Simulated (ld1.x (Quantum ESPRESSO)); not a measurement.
# chlorine: RRKJ pseudisation with PBE, scalar-relativistic reference atom.

ld1.x (Quantum ESPRESSO) 7.5 input, shortened:

```
&input
   title='Cl', zed=17., rel=1, dft='PBE', iswitch=3,
   config='[Ne] 3s2 3p4 3d-2'
 /
 &inputp
   pseudotype=2, tm=.false., lloc=0,
   nlcc=.true., rcore=0.50
 /
3
2P  2  1   6.00   0.00  0.65  0.65  0.0
3D  3  2  -2.00   0.40  0.55  0.55  0.0
2S  1  0   2.00   0.00  0.55  0.55  0.0
 &test
   configts(1)='2s2 2p6 3s2 3p4'
 /
```

Occupied shells without a wave of their own: 3p, 3s. They enter only through the test configuration that unscreens the potential, and ld1.x also counts them in the model core charge.

All-electron outer shells of the reference configuration (PBE, scalar-relativistic, ld1.x):

| shell | level (eV) | outermost node (bohr) | outermost maximum (bohr) |
| --- | --- | --- | --- |
| 2s | -265.52 | 0.12 | 0.36 |
| 2p | -204.49 | – | 0.30 |
| 3s | -32.09 | 0.55 | 1.27 |
| 3p | -19.43 | 0.53 | 1.39 |

Q: Does this generation succeed?

A: No. ld1.x (Quantum ESPRESSO) 7.5 stopped with "compute_chi: chi too large beyond r_c": the function χ = (ε − T − V_loc)φ does not vanish beyond the cutoff radius.

Time and hardware: the run behind this lasted 0.08 s of wall time on one thread (processor not recorded).
